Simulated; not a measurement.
One geometry of C2H3BClFS (`F/C=C(\Cl)BS`), several functionals.

```yaml
crystal:
  periodic: [false, false, false]
  atoms:
    - {symbol: F, position_ang: [1.252360, -1.988292, -1.639358]}
    - {symbol: C, position_ang: [0.904540, -1.254596, -0.601088]}
    - {symbol: C, position_ang: [0.037157, -0.240491, -0.661812]}
    - {symbol: Cl, position_ang: [-0.694682, 0.166470, -2.170951]}
    - {symbol: B, position_ang: [-0.278644, 0.530758, 0.623150]}
    - {symbol: S, position_ang: [-1.427134, 1.885548, 0.584161]}
    - {symbol: H, position_ang: [1.391713, -1.550978, 0.320748]}
    - {symbol: H, position_ang: [0.254759, 0.208764, 1.639919]}
    - {symbol: H, position_ang: [-1.351468, 2.196617, 1.888131]}
basis:
  gaussian: {orbitals: def2-TZVPP}
hamiltonian: {xc: {name: wB97M-V}}
output: {forces: true, orbitals: {seedname: orbitals}}
```

```sh
$ dft run in.yaml --threads 4 --pin off --events-out ev --progress --plain --max-ram 10444MiB
```

It prints (some lines left out):

```
Functional definition: wB97M-V
1463 factors; their error is unknown
299 factors; integrals over basis functions are off by at most 1.1e-5 eV
mean field evaluation 1: about -28872.1483 eV, gradient 3.0e1 eV
mean field evaluation 2: about -28873.2784 eV, gradient 2.1e1 eV
mean field evaluation 4: about -28874.1297 eV, gradient 1.3e0 eV
mean field evaluation 8: about -28874.1414 eV, gradient 5.2e-2 eV
mean field evaluation 16: about -28874.1623 eV, gradient 1.6e-4 eV
mean field -28874.16231384 eV, -1061.1058934236 hartree, gradient 7.9e-5 eV, S^2 0.000000; 0 other end points of the search recorded, 0 dependent functions left out
reference -28874.16235930 eV, -1061.1058950941 hartree; 31, 31 occupied and 219, 219 virtual orbitals, 1463 factors
Total energy: -28874.16235930 eV, -1061.1058950941 hartree
Atom 0 at     1.252360    -1.988292    -1.639358 Å, force     0.066614    -0.159184    -0.259630 eV/Å
Atom 1 at     0.904540    -1.254596    -0.601088 Å, force    -0.151227     0.287593     0.349091 eV/Å
Atom 2 at     0.037157    -0.240491    -0.661812 Å, force     0.233390    -0.243222     0.112874 eV/Å
Atom 3 at    -0.694682     0.166470    -2.170951 Å, force    -0.089527     0.043520    -0.204863 eV/Å
Atom 4 at    -0.278644     0.530758     0.623150 Å, force     0.066530    -0.012850     0.215994 eV/Å
Atom 5 at    -1.427134     1.885548     0.584161 Å, force    -0.024460     0.059403     0.098177 eV/Å
Atom 6 at     1.391713    -1.550978     0.320748 Å, force    -0.037178     0.019120    -0.081769 eV/Å
Atom 7 at     0.254759     0.208764     1.639919 Å, force    -0.062442     0.035487    -0.126049 eV/Å
Atom 8 at    -1.351468     2.196617     1.888131 Å, force    -0.001700    -0.029866    -0.103824 eV/Å
Dipole moment:     0.149226    -0.030636     0.477873 e Å
```

It took 13 s on 4 threads of an Arm Neoverse V1 on a shared host, with 0.95 GiB of host memory at the peak.

The same input with `hamiltonian: {xc: {name: B3LYP}, dispersion: d4}` (abridged; 5.5 s):

```
Functional definition: B3LYP
mean field evaluation 16: about -28878.1867 eV, gradient 5.8e-4 eV
mean field -28878.18671680 eV, -1061.2537875044 hartree, gradient 2.2e-5 eV, S^2 0.000000
Total energy: -28878.58753191 eV, -1061.2685171880 hartree
Atom 0 force     0.126797    -0.257462    -0.346108 eV/Å
Atom 1 force    -0.013768     0.146047     0.420910 eV/Å
Atom 2 force     0.134412    -0.056478     0.336881 eV/Å
Atom 3 force    -0.170212     0.093924    -0.353301 eV/Å
Atom 4 force     0.126531    -0.118806     0.103628 eV/Å
Atom 5 force    -0.086085     0.119172     0.054045 eV/Å
Atom 6 force    -0.031935     0.010431    -0.089720 eV/Å
Atom 7 force    -0.065800     0.041612    -0.119136 eV/Å
Atom 8 force    -0.019939     0.021559    -0.007200 eV/Å
Dipole moment:     0.139715    -0.021742     0.469977 e Å
```

B3LYP takes the VWN-RPA correlation (the form of Gaussian; ORCA's B3LYP/G).
